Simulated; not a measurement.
Saddle point of CH6BClF2Si, singlet (CH₃BF₂ ([CH3][B]([F])[F]) + SiH₃Cl ([SiH3][Cl]) → BClF₂ ([F][B]([F])[Cl]) + CH₆Si ([CH3][SiH3]); bonds formed: B1–Cl6, C2–Si5; bonds broken: B1–C2, Si5–Cl6), PBE0-D4/def2-TZVP structure:

B1  (-1.165, -0.094, -0.530)
C2  (0.492, -0.387, -0.900)
F3  (-1.908, -0.550, -1.556)
F4  (-1.387, 1.237, -0.241)
Si5  (0.551, 0.480, 1.131)
Cl6  (-1.470, -1.133, 1.065)
H7  (1.418, 1.513, 0.514)
H8  (-0.343, 1.171, 2.071)
H9  (1.381, -0.542, 1.802)
H10  (0.797, 0.341, -1.651)
H11  (0.241, -1.348, -1.359)
H12  (1.392, -0.688, -0.346)
(Å)

Energies are electronic, without zero-point energy. Barriers and step energies count from the start structure reached by relaxing down the imaginary mode; all methods use the PBE0-D4 structures, on which another method's saddle can fall below an end. Program: an electronic-structure code. Basis: def2-TZVPP, with def2-QZVPP for the basis limit. Cores are frozen in the correlated methods. B3LYP uses VWN-RPA correlation. Extrapolation: Hartree–Fock as exp(−7.88 √X), correlation as X^−2.97.

```
      method  barrier (kcal/mol)  step energy (kcal/mol)
       SPW92               36.63                    8.04
      PBE-D4               46.41                    8.07
     BLYP-D4               54.66                    9.07
   r2SCAN-D4               50.26                    8.88
      B97M-V               54.72                    8.68
     PBE0-D4               49.78                    8.90
    B3LYP-D4               56.86                    9.70
  r2SCAN0-D4                   ?                    9.44
    BHLYP-D4                   ?                   10.84
CAM-B3LYP-D4               57.46                    9.93
     wB97X-V               53.97                    9.61
     wB97M-V               51.45                    9.63
      B2PLYP               57.88                    9.42
    PBE-QIDH               52.16                    9.24
  RPA on PBE               54.43                    8.37
          HF                   ?                   11.37
         MP2               52.98                    8.98
        CCSD               58.39                    9.27
     CCSD(T)               54.95                    8.79
```

(1) Fill in the withheld barriers. (To be estimated.)

The T1 diagnostic stays at or below 0.012.

Results:

(1) Computed: HF 76.61; r2SCAN0-D4 52.18; BHLYP-D4 60.96 kcal/mol. Each is the energy of the saddle less that of the start structure, by the same method.

For comparison, the barrier by CCSD(T) at an estimated basis limit (MP2 extrapolated from triple and quadruple zeta, plus CCSD(T) − MP2 in triple zeta) is 54.55 kcal/mol.

Ligand swaps between two centres remove the fluorinated layer in thermal atomic layer etching, and scramble precursors in the gas phase.

Labels in which every atom is bracketed show which atoms are joined, not bond orders.

For scale, one of the runs: CCSD(T)/def2-TZVPP, 292 basis functions, launched by `dft run in.yaml --threads 8 --pin off --events-out ev --progress --plain --max-ram 19148MiB`. Time: 3.8 min of wall clock on 8 CPU threads of an Arm Neoverse V2; the host was shared. Peak host memory: 9.5 GiB.
